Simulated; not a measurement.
Reactions of `[F][SbH][SeH]`.

Gas-phase electronic energies from the program, PBE0-D4/def2-TZVP geometries. CBS: MP2 limit from def2 TZ/QZ plus the TZ coupled-cluster correction, frozen cores. This one scheme is used for every species. Elements past krypton have def2 core potentials. For Ga, Sb, Se outer-core shells are correlated without core-valence functions, which leaves a few kJ/mol of doubt a bond. Scalar relativity is left out up to krypton. Each species was taken in one conformer, which may not be the lowest.

(1) Order these by ΔE at CCSD(T)/CBS, lowest first. (An estimate is asked.)
A. `[F][SbH][SeH]` + `C=C(S)Cl` → `C=C(Cl)[SeH]` + `[F][SbH][SH]`
B. `[F][SbH][SeH]` + `CO[SiH](C)F` → `C[O][SbH][F]` + `C[SiH](F)[SeH]`
C. `[F][SbH][SeH]` + SiH₄ → `[F][SbH][SiH3]` + H₂Se
D. `[F][SbH][SeH]` + `[OH][Ga]([OH])[SH]` → `[OH][Ga]([OH])[SeH]` + `[F][SbH][SH]`

Largest T1 diagnostic: 0.015, for `C[O][SbH][F]`.

Answers

(1) D (+1.2 kcal/mol), A (+4.1 kcal/mol), C (+13.3 kcal/mol), B (+21.1 kcal/mol).

Wall-clock times of runs on species here: PBE0-D4/def2-TZVP vibrational analysis (11 runs), 4.5 s to 2.8 min each. They ran on 2 to 4 threads of various AMD EPYC and Arm Neoverse processors (where recorded), plus one NVIDIA H100 GPU for one of the runs. Some shared hosts and GPUs; development build.
